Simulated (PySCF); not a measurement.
The PySCF input:
```python
from pyscf import gto, scf, dft

mol = gto.M(
    atom='''
C     1.34391694    0.82392157    0.32683444
C     0.80086105   -0.32621365   -0.44237051
N    -0.58284371   -0.48432599   -0.58069094
C    -1.45477487   -0.13634064    0.51433112
H     1.05167588    0.77492619    1.37762032
H     2.42975913    0.81028581    0.27590602
H     1.00118088    1.79291133   -0.06179496
H     1.35867908   -0.68462997   -1.29216344
H    -0.82451713   -1.36808934   -1.01081738
H    -1.27452048   -0.73379663    1.41904692
H    -2.48783733   -0.28398791    0.20137596
H    -1.31453271    0.91445877    0.76289297
''',
    basis='6-311g**',
    spin=1,
    verbose=4,
)

mf = dft.UKS(mol)
mf.xc = 'b3lyp'
mf = mf.density_fit(auxbasis='def2-universal-jkfit')
mf.kernel()
```

### Question
Predict the total energy from DF-B3LYP/6-311G** (PySCF).

### Answer
-173.8768 Eh

### Question
Estimate the number of basis functions that DF-B3LYP/6-311G** returns for this input.

### Answer
120

### Question
Predict the nuclear repulsion energy from DF-B3LYP/6-311G**.

### Answer
127.4633 Eh

### Question
Estimate the dipole moment that DF-B3LYP/6-311G** returns for this input.

### Answer
0.99 D

### Question
What HOMO energy does DF-B3LYP/6-311G** give?

### Answer
-3.60 eV

These values belong to the state on which the SCF converged, which isn't shown to be the lowest.

### Question
Roughly what does it cost on one core?

### Answer
around 13 core-seconds (rough).
